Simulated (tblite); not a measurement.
Compound: C5H10O2Si2.
Geometry (GFN2-xTB, Å), atoms numbered from 1 in this order:
```
atom  x, y, z in Å
O1    -0.571    2.351    0.833
C2    -1.256    1.644    0.122
O3    -2.375    2.123   -0.473
C4    -1.012    0.260   -0.195
C5    -0.042   -0.546    0.317
C6     1.022   -0.249    1.269
Si7    2.533    0.462    0.319
C8    -0.265   -1.865   -0.375
Si9   -1.761   -1.063   -1.304
H10   -2.498    3.052   -0.229
H11    1.324   -1.145    1.812
H12    0.698    0.517    1.972
H13    2.155    1.663   -0.413
H14    2.996   -0.567   -0.620
H15    3.581    0.729    1.307
H16    0.595   -2.169   -0.970
H17   -0.475   -2.675    0.323
H18   -3.074   -1.599   -0.955
H19   -1.586   -0.913   -2.747
```

All values are computed: GFN2-xTB (tblite) harmonic vibrations without scaling, gas phase. Errors from tens to a few hundred cm⁻¹ against measured bands are possible. Modes of hydrogen on silicon can be 10 to 20 % off. One conformer, not necessarily the lowest.

Harmonic wavenumbers (cm⁻¹): 41.7, 54.2, 85.9, 100.4, 142.5, 144.1, 201.9, 277.1, 395.4, 445.7, 457.4, 463.1, 479.9, 487.2, 511.5, 574.0, 594.7, 610.9, 670.7, 703.8, 719.0, 727.7, 741.9, 758.3, 771.7, 783.7, 788.2, 805.6, 948.1, 1034.8, 1079.9, 1083.3, 1127.4, 1152.3, 1163.8, 1258.0, 1313.6, 1432.8, 1451.8, 1592.1, 1718.5, 2229.2, 2265.3, 2272.8, 2282.4, 2334.9, 2973.8, 2978.4, 2993.4, 2997.4, 3464.3.

A = 1400, B = 956.0, C = 629.3 MHz; mass 158.022 u (most abundant isotopes); point group C1, symmetry number 1.

Question: What is the zero-point energy?

Answer: Half the sum of the wavenumbers: 28343 cm⁻¹ = 339.06 kJ/mol.

Question: What is S at 298.15 K and 1 bar for an ideal gas of classical rigid rotors and harmonic oscillators?

Answer: Translation 172.00, rotation 126.88, vibration 151.14: S = 450.0 J/(mol K).

Question: And Cp and H(298.15 K) − H(0)?

Answer: Cp = 191.58 J/(mol K), of which vibrations give 158.33 (their classical limit is 51 R = 424.0); H(298.15 K) − H(0) = 33.44 kJ/mol without the zero-point energy, 23.52 from vibrations.

Question: Blend soft modes into free rotors: weight 1/[1 + (100 cm⁻¹/ν̃)⁴] for the oscillator and the rest for a rotor with moment μB/(μ + B), μ = h/(8π²ν), B = 10⁻⁴⁴ kg m². What vibrational entropy results?

Answer: 137.05 J/(mol K) in place of 151.14, which changes −T·S at 298.15 K by +4.20 kJ/mol.

Question: What must be added to the electronic energy to get the Gibbs energy at 298.15 K and 1 bar?

Answer: ZPE + [H(298.15 K) − H(0)] − T·S = 339.06 + 33.44 − 134.17 = 238.33 kJ/mol.

Hindered rotation and anharmonicity are outside this model. Other conformers, if any are populated, would add a mixing term that is left out. The structure is chiral; the term R ln 2 for an equal mix with its mirror image is left out.

Cost: the GFN2-xTB harmonic vibrations run behind this (19 atoms in its input) took 2.9 s of wall time on one thread of Intel Xeon at 2.5 GHz. The host was shared with other jobs, which can slow a run.
